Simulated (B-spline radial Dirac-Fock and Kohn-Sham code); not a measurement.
Electron momentum distribution of Sg⁸⁹⁺: Compton profiles

System: seaborgium as Sg⁸⁹⁺ in the configuration [Ne] 3s2 3p5 (predicted ground configuration).

Input of the calculation (task.json; shells as n, l, electrons):

```json
{"items": [{
  "Z": 106,
  "q": 89,
  "cfg": [[1, 0, 2], [2, 0, 2], [2, 1, 6], [3, 0, 2], [3, 1, 5]],
  "A": 269,
  "rrms": 5.9666,
  "do": ["scatter"],
  "s": [0.0, 0.05, 0.1, 0.15, 0.2, 0.25, 0.3, 0.35, 0.4, 0.45, 0.5, 0.6, 0.7, 0.8, 0.9, 1.0, 1.1, 1.2, 1.4, 1.6, 1.8, 2.0, 2.5, 3.0, 3.5, 4.0, 5.0, 6.0],
  "pz": [0, 0.1, 0.2, 0.3, 0.4, 0.5, 0.6, 0.8, 1.0, 1.2, 1.4, 1.6, 1.8, 2.0, 2.5, 3.0, 4.0, 5.0, 7.0, 10.0, 15.0, 20.0, 30.0, 40.0, 60.0, 100.0],
  "hv_scatter": [2000, 8047.8, 10000, 30000, 50000, 100000, 200000, 1000000]
}]}
```

Run with: `python xray_run.py task.json out`

The computed values come from an atomic code on a B-spline grid: the impulse approximation on Dirac-Fock orbitals of the configuration average with a finite nucleus. pz is in atomic units of momentum; subshell profiles are per electron, for a selection of subshells; open shells are spread over both j values by their weights.

```
 pz   J total   J 2p1/2   J 3p1/2   J 3p3/2
  7    0.3056   0.00985    0.0242    0.0270
 10    0.2655   0.00980    0.0221    0.0234
 15    0.1929   0.00961    0.0156    0.0140
 20    0.1371   0.00918   0.00869   0.00626
 30   0.08217   0.00767   0.00185   0.00166
 40   0.05437   0.00575   0.00101   0.00153
 60   0.02366   0.00268  0.000800  0.000703
100  0.006729  0.000552  0.000191  7.38e-05
```

Q: What is the peak value J(0), and which subshell contributes most to it?

A: J(0) = 0.3485. The 3p3/2 subshell gives the largest part, 28 %.

Mean momentum ⟨p⟩ by subshell (a.u.): 1s1/2 152, 2s1/2 54.1, 2p1/2 69.0, 2p3/2 49.5, 3s1/2 27.7, 3p1/2 32.6, 3p3/2 26.9.
